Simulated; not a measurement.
`FCO[SiH2]Br` + `[OH][AlH2]` → `[AlH2][O][SiH2]Br` + `OCF`  (ligand exchange at the Si–O bond)

Calculated with an electronic-structure code (gas phase, PBE0-D4/def2-TZVP geometries, no zero-point term in ΔE). CBS: MP2 limit from def2 TZ/QZ plus the TZ coupled-cluster correction, frozen cores. This one scheme is used for every species. DFT in def2-TZVPP. B3LYP here is the variant with VWN-RPA as its local correlation; programs differ in this. For Br outer-core shells are correlated without core-valence functions, which leaves a few kJ/mol of doubt a bond. Scalar relativity is left out up to krypton. One conformer a species, not always the lowest.

```
             level  ΔE (kJ/mol)  difference from CCSD(T)/CBS
            PBE-D4        -25.9                          3.4
         r2SCAN-D4        -28.4                          0.9
           PBE0-D4        -30.0                         -0.7
          B3LYP-D4        -29.7                         -0.4
           ωB97X-V        -28.6                          0.7
           ωB97M-V        -28.2                          1.1
            B2PLYP        -30.5                         -1.2
               PBE        -27.1                          2.2
            r2SCAN        -28.8                          0.5
              PBE0        -31.0                         -1.7
             B3LYP        -31.5                         -2.2
     HF/def2-TZVPP        -40.9                        -11.6
    MP2/def2-TZVPP        -28.6                          0.7
SCS-MP2/def2-TZVPP        -30.5                         -1.2
   CCSD/def2-TZVPP        -31.6                         -2.3
CCSD(T)/def2-TZVPP        -29.7                         -0.4
     HF/def2-QZVPP        -41.7                        -12.4
    MP2/def2-QZVPP        -28.7                          0.6
SCS-MP2/def2-QZVPP        -30.6                         -1.3
      HF/CBS(def2)        -41.8                        -12.5
     MP2/CBS(def2)        -28.2                          1.1
    CCSD/CBS(def2)        -31.2                         -1.9
       CCSD(T)/CBS        -29.3                            0
```

Largest T1 diagnostic among the species: 0.012.

From PBE to PBE0 (25 % exact exchange), in def2-TZVPP and without D4, ΔE moves by −3.9 kJ/mol. In def2-TZVPP, CCSD(T) changes the Hartree–Fock value by +11.2 kJ/mol (the triples alone add +1.9 kJ/mol) and MP2 changes it by +12.3 kJ/mol.

CCSD(T)/CBS has its own doubt, a few kJ/mol and more with outer-core shells, so smaller differences from it don't rank the levels.

Wall times of runs on species here (5 to 9 atoms): PBE-D4/def2-TZVPP single point (4 runs), 0.7 to 1.9 s each on 2 to 4 threads; B3LYP-D4/def2-TZVPP single point (4 runs), 0.85 to 4 s each on 2 to 4 threads; B97M-V/def2-TZVPP single point (2 runs), 1.9 to 2.7 s each on 2 threads; PBE0-D4/def2-TZVP relaxation (4 runs), 2.9 to 27 s each on 2 to 4 threads; CCSD(T)/def2-TZVPP single point (4 runs), 2.9 to 54 s each on 2 to 4 threads; CCSD(T)/def2-QZVPP single point, 30 s on 2 threads. The processor was Intel Xeon 6975P-C (where recorded). Some hosts were shared, and the program was a development build.
